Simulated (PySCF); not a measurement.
Precursor series M(amd)X3, M = Zr. Gas-phase values, no solvent. One relaxed conformer stands for each flexible species; it need not be the lowest.

The charge on the central atom (Mulliken) from two functionals at the same geometries (BP86-D3(BJ)/def2-SVP), both in PySCF: PBE-D3(BJ)/def2-TZVP and TPSSh-D3(BJ)/def2-TZVP. 

```
species                            PBE-D3(BJ)/def2-TZVP (e)  TPSSh-D3(BJ)/def2-TZVP (e)
---------------------------------  ------------------------  --------------------------
X = Cl ([Zr(formamidinato)(Cl)3])                      1.23                        1.41
X = F ([Zr(formamidinato)(F)3])                        1.56                        1.76
X = OH ([Zr(formamidinato)(OH)3])                      1.51                        1.74
X = NH2                                                1.49                        1.70
```

Over these rows, drawn at random from the members with no instability flagged (it was tested for open shells, ions and some series alone), PBE minus TPSSh-D3(BJ): mean -0.21 e, from -0.23 e to -0.19 e.
